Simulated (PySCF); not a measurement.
Isomers of C5H4FN, one conformer each. Computed with core-valence-separated Tamm–Dancoff BHandHLYP/aug-pcX-1 (pcseg-1 on H) in PySCF, non-relativistic, gas phase, PBE0-D3(BJ)/def2-SVP geometry. Absolute energies from this functional tend to lie a few eV below measured edges; no shift was applied.

P. `Fc1cccnc1`
Q. `C([C@H](CF)C#C)#N`
R. `N#C[C@@H]1C(F)=CC1`
S. `[H]/N=C\C(F)=C\C#C`

Main lines, eV (oscillator strength):
1. C K: 283.0 (0.046), 283.0 (0.071), 283.5 (0.050), 283.5 (0.081), 285.2 (0.070); N K: 396.4 (0.061); F K: 686.2 (0.008), 686.6 (0.023), 687.6 (0.014), 688.4 (0.004), 688.8 (0.006)
2. C K: 283.2 (0.058), 284.0 (0.060), 284.1 (0.064), 285.2 (0.071), 286.3 (0.020); N K: 397.2 (0.063), 397.4 (0.063); F K: 686.5 (0.012), 686.9 (0.016), 688.2 (0.021), 688.6 (0.004), 688.9 (0.004)
3. C K: 283.6 (0.065), 283.7 (0.069), 283.8 (0.047), 283.8 (0.046), 284.1 (0.064); N K: 397.3 (0.064), 397.4 (0.064); F K: 685.6 (0.030), 686.7 (0.005)
4. C K: 282.8 (0.091), 282.8 (0.063), 283.3 (0.026), 283.7 (0.089), 283.8 (0.028); N K: 395.5 (0.055), 400.1 (0.022), 402.8 (0.009); F K: 684.7 (0.008), 686.6 (0.026), 687.9 (0.012), 688.5 (0.004)
Listed: the first five lines at most of each edge with a tenth or more of its strongest line's intensity; roots within 0.03 eV on the same or equivalent atoms are summed. Only the lowest roots were sought, and the top ones are left out.

**Question.** Which spectrum belongs to which isomer?

**Answer.** 1 = P, 2 = R, 3 = Q, 4 = S.
- P: first C line listed at 283.0 eV, hole on the aromatic CH carbon (1s→π*); first N line listed at 396.4 eV, hole on the pyridine-type nitrogen (1s→π*); first F line listed at 686.2 eV, hole on the aryl fluorine.
- Q: first C line listed at 283.6 eV, hole on the terminal alkyne carbon (1s→π*); first N line listed at 397.3 eV, hole on the nitrile nitrogen (1s→π*); first F line listed at 685.6 eV, hole on the alkyl fluorine.
- R: first C line listed at 283.2 eV, hole on the alkene CH carbon (1s→π*); first N line listed at 397.2 eV, hole on the nitrile nitrogen (1s→π*); first F line listed at 686.5 eV, hole on the vinyl fluorine.
- S: first C line listed at 282.8 eV, hole on the terminal alkyne carbon and alkene CH carbon; first N line listed at 395.5 eV, hole on the imine nitrogen; first F line listed at 684.7 eV, hole on the vinyl fluorine.

**Question.** What are the ground-state energies of the isomers at BHandHLYP/aug-pcX-1 (pcseg-1 on H), relative to the lowest?

**Answer.** P 0.0, Q 231.7, R 182.9, S 274.4 kJ/mol (electronic energies on these geometries, no dispersion or zero-point terms).

Timing: 4 timed runs behind this (inputs of 11 atoms) took 22 to 43 s of wall time each, on one thread of Arm Neoverse V2 (where recorded). Some hosts were shared, so the times are rough.
